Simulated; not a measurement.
Consider the redistribution: `CB[TeH]` + `ClCC=[Se]` → `CBC=[Se]` + `ClC[TeH]`.

Isolated molecules relaxed with PBE0-D4/def2-TZVP; ΔE leaves out vibrations. CCSD(T)/CBS adds triple-zeta CCSD(T) − MP2 to the extrapolated MP2 energy (def2 sets, frozen cores). Functionals use def2-TZVPP. HSE06 is defined as in plane-wave codes. Elements past krypton have def2 core potentials. For Se, Te outer-core shells are correlated without core-valence functions, which leaves a few kJ/mol of doubt a bond. Scalar relativity is left out up to krypton. Each species was taken in one conformer, which may not be the lowest.

`CB[TeH]`:

```xyz
8

C    -0.538   -0.693   -0.384
B     0.062    0.740   -0.335
Te    1.378    1.474    1.156
H    -1.633   -0.625   -0.389
H    -0.277   -1.162   -1.341
H    -0.236   -1.361    0.424
H    -0.193    1.557   -1.171
H     1.437    0.070    2.041
```

`ClCC=[Se]`:

Z-matrix (Å, degrees):
```
C
C 1 1.481
Cl 1 1.788 2 110.0
H 1 1.094 2 110.1 3 116.9
H 1 1.088 2 112.0 3 -120.6
Se 2 1.747 1 124.4 3 130.9
H 2 1.089 1 115.2 3 -50.2
```

`CBC=[Se]`:

```xyz
9

C    -1.112    0.328    0.410
B    -0.001   -0.406   -0.414
C     1.484   -0.351   -0.056
Se    2.019    1.024   -1.025
H    -1.663   -0.444    0.967
H    -1.846    0.809   -0.240
H    -0.735    1.055    1.130
H    -0.302   -1.093   -1.352
H     2.155   -0.923    0.579
```

`ClC[TeH]`:

```xyz
6

Cl   -0.986    1.572    1.044
C    -0.041    0.534   -0.027
Te   -0.274   -1.515    0.596
H    -0.414    0.656   -1.040
H     1.003    0.826    0.046
H     0.712   -2.074   -0.619
```

```tsv
level	ΔE (kcal/mol)	difference from CCSD(T)/CBS
LDA (SPW92)	17.8	0.0
PBE-D4	16.6	-1.2
revPBE-D4	16.2	-1.6
r2SCANh-D4	17.7	-0.1
r2SCAN0-D4	18.4	0.6
HSE06-D4	18.0	0.2
BHLYP-D4	18.1	0.3
CAM-B3LYP-D4	18.0	0.2
PBE	16.8	-1.0
r2SCAN	17.3	-0.5
LC-ωPBE	18.8	1.0
HF/def2-SVP	22.8	5.0
HF/def2-QZVPP	19.8	2.0
MP2/def2-QZVPP	18.6	0.8
HF/CBS(def2)	19.8	2.0
MP2/CBS(def2)	18.3	0.5
CCSD(T)/CBS	17.8	0
```

Largest T1 diagnostic among the species: 0.018.

From r2SCAN to r2SCAN0 (25 % exact exchange), in def2-TZVPP and without D4, ΔE moves by +1.1 kcal/mol. Leaving LDA and LC-ωPBE aside and taking each functional with its dispersion term where it has one, the values, not all of them listed here, spread over 3.5 kcal/mol, from BLYP-D4 to PBE-QIDH. LDA lies +1.0 kcal/mol from PBE without D4.

CCSD(T)/CBS has its own doubt, a few kJ/mol and more with outer-core shells, so smaller differences from it don't rank the levels.

Wall times of runs on species here (6 to 9 atoms): revPBE-D4/def2-TZVPP single point (4 runs), 1.6 to 3 s each; LC-wPBE/def2-TZVPP single point (4 runs), 2.4 to 3.8 s each; CAM-B3LYP-D4/def2-TZVPP single point (4 runs), 2.7 to 4.8 s each; CCSD(T)/def2-SVP single point (4 runs), 2.2 to 8 s each; MP2/def2-QZVPP single point (4 runs), 12 to 36 s each; PBE0-D4/def2-TZVP vibrational analysis (4 runs), 71 s to 3.2 min each. They ran on 2 threads of Arm Neoverse V1 or Intel Xeon 6975P-C. The hosts were shared with other jobs. The program was a development build.
